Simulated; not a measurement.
Two members of one family (Series InH2X), computed with an electronic-structure code in the gas phase; def2 core potentials for In, no spin–orbit coupling. The two geometries come from different levels. Binding counts from free atoms in the multiplicity of their measured ground term, without zero-point energy. The structures are stationary points that may keep the symmetry of their start.

First: InH2(OEt) (singlet, charge 0, r2SCAN-D4/def2-SVP geometry).

```xyz
11

In    1.803    1.213   -0.258
H     2.671    2.065   -1.464
H     2.030    0.954    1.424
O     0.209    0.399   -1.170
C    -0.842   -0.389   -0.693
C    -0.810   -0.691    0.796
H    -1.803    0.111   -0.937
H    -0.853   -1.349   -1.254
H    -1.671   -1.313    1.093
H     0.109   -1.236    1.072
H    -0.844    0.237    1.391
```

```json
{"level": "LDA (SPW92)/def2-TZVP", "HOMO (eV)": "-5.98", "LUMO (eV)": "-2.42", "gap (eV)": "3.56", "binding per atom (eV)": "3.96"}
{"level": "PBE-D4/def2-SVP", "HOMO (eV)": "-5.68", "LUMO (eV)": "-2.09", "gap (eV)": "3.59", "binding per atom (eV)": "3.53"}
{"level": "r2SCAN-D4/def2-TZVP", "HOMO (eV)": "-6.04", "LUMO (eV)": "-1.91", "gap (eV)": "4.13", "binding per atom (eV)": "3.47"}
{"level": "PBE0-D4/def2-SVP", "HOMO (eV)": "-7.04", "LUMO (eV)": "-1.41", "gap (eV)": "5.63", "binding per atom (eV)": "3.47"}
{"level": "ωB97M-V/def2-TZVP", "HOMO (eV)": "-9.54", "LUMO (eV)": "-0.09", "gap (eV)": "9.45", "binding per atom (eV)": "3.47"}
```

Second: InH2(NMe2) (singlet, charge 0, B3LYP-D4/def2-SVP geometry).

```xyz
12

In   -0.953    0.155    1.829
H    -2.601    0.651    1.714
H     0.054   -0.235    3.174
N    -0.010   -0.006    0.015
C     1.373   -0.397   -0.132
C    -0.655    0.278   -1.246
H     1.485   -1.303   -0.764
H     1.831   -0.617    0.846
H     1.984    0.398   -0.613
H    -1.710    0.561   -1.101
H    -0.160    1.111   -1.792
H    -0.637   -0.597   -1.930
```

Q: Estimate the same table for the second.

A: 
| level | HOMO (eV) | LUMO (eV) | gap (eV) | binding per atom (eV) |
| --- | --- | --- | --- | --- |
| LDA (SPW92)/def2-TZVP | -4.95 | -2.12 | 2.82 | 3.86 |
| PBE-D4/def2-SVP | -4.71 | -1.82 | 2.90 | 3.45 |
| r2SCAN-D4/def2-TZVP | -4.94 | -1.66 | 3.28 | 3.37 |
| PBE0-D4/def2-SVP | -5.83 | -1.15 | 4.68 | 3.40 |
| ωB97M-V/def2-TZVP | -8.13 | 0.11 | 8.24 | 3.39 |

Run times: 18 timed runs behind this (inputs of 11 to 12 atoms) took 0.95 to 17 s of wall time each (median 3.7 s), on 4 threads of Arm Neoverse V2. Among them: PBE-D4/def2-SVP single point (2 runs, 11 to 12 atoms), 0.95 to 1.1 s each; PBE0-D4/def2-SVP single point (2 runs, 11 to 12 atoms), 1.1 to 1.2 s each; PBE0-D4/def2-TZVP single point (2 runs, 11 to 12 atoms), 2.5 to 3.2 s each; r2SCAN-D4/def2-TZVP single point (6 runs, 11 to 12 atoms), 3.1 to 17 s each; r2SCAN-D4/def2-SVP relaxation (11 atoms), 13 s; B3LYP-D4/def2-SVP relaxation (12 atoms), 13 s. The times give a sense of scale, and aren't a controlled comparison. The hosts were shared, and the program was a development build.
